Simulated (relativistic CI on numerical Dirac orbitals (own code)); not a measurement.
## One change at a time: Po7+

Base calculation: Dirac-Coulomb-Breit CI, orbitals from a KLI potential per configuration, model QED (radiative potential, 1s self-energy scaled to tabulated hydrogen-like ionisation energies), unscaled Slater integrals.

CI space (outside the closed core [Kr] 4d10 4f14): 5s²5p⁶5d⁹, 5s²5p⁶5d⁸6s, 5s²5p⁶5d⁸5f, 5s²5p⁶5d⁸6p, 5s²5p⁵5d¹⁰, 5s²5p⁶5d⁷6s6p, 5s²5p⁶5d⁸5g, 5s²5p⁶5d⁸6d, 5s²5p⁶5d⁷5f6s, 5s²5p⁶5d⁸7s, 5s²5p⁶5d⁸7p, 5s²5p⁵5d⁹5f, 5s5p⁶5d¹⁰, 5s²5p⁶5d⁸6f, 5s²5p⁶5d⁷6s², 5s²5p⁶5d⁶5f6s², 5s²5p⁶5d⁶6s²6p, 5s²5p⁶5d⁶5g6s², 5s²5p⁶5d⁶6s²6d. Double excitations out of closed p, d and f shells are left out; levels of such configurations are missing from the list, as are those of other unlisted configurations, and high levels can miss mixing partners.

Variants: (1) P86 correlation estimate; (2) Breit term removed; (3) QED terms removed. Shifts of the energy above 5s²5p⁶5d⁹ ²D5/2, in cm⁻¹, for the lowest level and the first level of each name with at least 55 % of one term (blank where a level changes its place among those of its configuration and J or its character, or is not in the variant):

```tsv
Level	Base	Δ(1)	Δ(2)	Δ(3)
5s²5p⁶5d⁹ ²D5/2	0	0	0	0
5s²5p⁶5d⁹ ²D3/2	29429	-2	+606	-72
5s²5p⁶5d⁸6s ⁴F9/2	221198	+5380	-466	-799
5s²5p⁶5d⁸6s ⁴F5/2	252387	+5381	+126	-868
5s²5p⁶5d⁸6s ⁴P1/2	257544	+5384	-340	-818
5s²5p⁶5d⁸6s ⁴P3/2	263086	+5383	+132	-871
5s²5p⁶5d⁸6s ²G9/2	274346	+5385	+123	-861
5s²5p⁶5d⁸6s ²G7/2	275587	+5386	+137	-861
5s²5p⁶5d⁸6s ²P1/2	277604	+5395	+52	-850
5s²5p⁶5d⁸6s ²S1/2	327250	+5387	+571	-920
5s²5p⁶5d⁸6p ⁴D°7/2	330659	+7369	-905	-149
5s²5p⁶5d⁸6p ⁴G°7/2	359221	+7366	-293	-219
5s²5p⁶5d⁸6p ⁴P°1/2	372397	+7365	-324	-222
5s²5p⁶5d⁸6p ⁴G°11/2	375738	+7363	-363	-177
```

At this charge configurations can still be misplaced by up to about 7 % of their energy. Levels and lines within the n = 5 or 6 shells can be off by up to 10 % or somewhat more, and those that change n by about 2 %, since core polarisation is missing. Levels that differ in their count of f electrons can be misplaced by several ten thousand cm⁻¹, since the correlation energy of f electrons is missing or only estimated; rates across such gaps can be off by orders of magnitude.

Ionisation energy from the two ground configurations alone: base 125.495 eV; P86 correlation estimate 127.111 eV. The NIST ASD value (theoretical) is 125 eV.

LS names give the leading component of a level, which can be under half, so a name can repeat, a term be missing and a line seem to break the LS rules.

Time and hardware: 4 timed runs behind this took 1.7 to 1.9 s of wall time each, on one thread of Intel Xeon 6975P-C (Granite Rapids). The hosts were shared, so the times are rough.
